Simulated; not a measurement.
Computed with an electronic-structure code on PBE0-D4/def2-TZVP structures; ΔE is electronic, products minus reactants. CCSD(T)/CBS adds triple-zeta CCSD(T) − MP2 to the extrapolated MP2 energy (def2 sets, frozen cores). Functionals use def2-TZVPP. Each species was taken in one conformer, which may not be the lowest.

Consider the cleavage of the Si–Si bond: `BN(C)[SiH2][SiH3]` + `O[Si](Cl)(Cl)Cl` → `[SiH3]O[Si](Cl)(Cl)Cl` + `BN(C)[SiH3]`.

CCSD(T)/CBS gives -1.09 eV.

**Question.** Another level gave -0.79 eV. Which?
A. SCS-MP2/def2-TZVPP
B. ωB97M-V/def2-TZVPP
C. PBE-D4/def2-TZVPP
D. PBE0/def2-TZVPP

**Answer.** C. PBE-D4 -0.79, ωB97M-V -1.09, SCS-MP2/def2-TZVPP -1.23, PBE0 -0.89 eV.

Largest T1 diagnostic among the species: 0.013.

In def2-TZVPP, CCSD(T) changes the Hartree–Fock value by +0.33 eV (the triples alone add +0.05 eV) and MP2 changes it by +0.25 eV. From PBE to PBE0 (25 % exact exchange), in def2-TZVPP and without D4, ΔE moves by −0.10 eV.

CCSD(T)/CBS has its own doubt, a few kJ/mol and more with outer-core shells, so smaller differences from it don't rank the levels.

Wall-clock times of runs on species here: CCSD(T)/def2-TZVPP single point (4 runs), 3.5 s to 18 min each. They ran on 2 to 4 threads of AMD EPYC 7R13 or Arm Neoverse V1 (where recorded), plus one NVIDIA H100 GPU for one of the runs. Some shared hosts and GPUs; development build.
